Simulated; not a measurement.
The numbers below are computed, except where a source is named.
The neptunium ion Np36+, 57 electrons, occupied as [Kr] 4d10 4f11 (the NIST ground configuration).

Level of theory: Dirac Kohn-Sham, PBE, spin-unpolarised, spherical densities, finite nucleus; open shells fill j = l - 1/2 first; Fermi nuclear charge, rms radius 5.7436 fm (a radial shooting solver on a logarithmic mesh with Libxc functionals).

Energy parts (eV):
| part | energy |
|---|---|
| total | -766991.53 |
| kinetic | 946590.82 |
| electron-nucleus | -1912545.18 |
| Hartree | 210909.90 |
| exchange-correlation | -11947.08 |

Orbitals (lengths in bohr, moments of r in powers of bohr; r(max) is where P^2 peaks; r(90%) holds 90 % of the orbital's charge):
orbital,occ.,eigenvalue (eV),<r^2>,<r>,r(90%),r(max)
1s1/2,2,-119992.9,0.0002542,0.01344,0.0249,0.007972
2s1/2,2,-23509.00,0.003734,0.05560,0.0880,0.04777
2p1/2,2,-22748.80,0.002563,0.04492,0.0761,0.03396
2p3/2,4,-18706.37,0.003725,0.05528,0.0899,0.04302
3s1/2,2,-6854.376,0.02405,0.1445,0.213,0.1347
3p1/2,2,-6504.182,0.02155,0.1356,0.205,0.1245
3p3/2,4,-5565.068,0.02757,0.1540,0.231,0.1424
3d3/2,4,-5005.801,0.02063,0.1326,0.206,0.1094
3d5/2,6,-4815.807,0.02223,0.1381,0.213,0.1141
4s1/2,2,-2595.480,0.1074,0.3084,0.440,0.2969
4p1/2,2,-2435.711,0.1061,0.3054,0.441,0.2922
4p3/2,4,-2175.381,0.1299,0.3385,0.486,0.3251
4d3/2,4,-1919.929,0.1259,0.3311,0.487,0.3111
4d5/2,6,-1870.407,0.1328,0.3405,0.500,0.3202
4f5/2,6,-1539.780,0.1170,0.3190,0.484,0.2669
4f7/2,5,-1525.865,0.1199,0.3232,0.490,0.2707

The highest occupied level is 4f7/2 at -1525.9 eV. For comparison, the ionisation energy in NIST's Atomic Spectra Database is 1510 eV (theoretical). In exact Kohn-Sham theory the highest level is minus the ionisation energy; the functional's error, spin-orbit coupling or QED terms that a run lacks, the filling of open shells and the uncertainty of a tabulated value can all part the two. The electron density at the nucleus is 6.739e+06 e/bohr^3. Summed over all electrons, <r^2> = 3.994 bohr^2, which gives a Langevin (diamagnetic) susceptibility term of -3.16 x 10^-6 cm^3/mol. The density falls to 0.001 e/bohr^3 at r = 1.04 bohr.

Beside tabulated values, note that spin-unpolarised runs miss the spin-polarisation part of the exchange energy of open shells.

The run behind this took 0.12 s (wall time) on one thread (processor not recorded).
